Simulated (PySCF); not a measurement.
Level of theory: TPSSh-D3(BJ)/def2-TZVP // BP86-D3(BJ)/def2-SVP (PySCF). Isolated molecules, 0 K electronic values unless said otherwise. One relaxed conformer stands for a flexible species; it need not be the lowest. 

Reference species: [Ti(CH3)4] (neutral, multiplicity 1).

```
Item                                                           Result
------------------------------------------------------------  -------
charge on the central atom (meta-Löwdin)                       1.30 e
mean distance from the central atom to its bonded neighbours  2.071 Å
coordination number                                                 4
```

Changed species: [Ti(SH)4] (4 of 4 CH3 replaced by SH; the reference has 0 of 4 CH3 replaced by SH).

**Question.** What does the change do to the charge on the central atom (meta-Löwdin), mean distance from the central atom to its bonded neighbours and coordination number?

**Answer.** the charge on the central atom (meta-Löwdin) drops by 0.31 e, to 0.99 e; the mean distance from the central atom to its bonded neighbours rises by 0.206 Å, to 2.277 Å; the coordination number hardly moves.
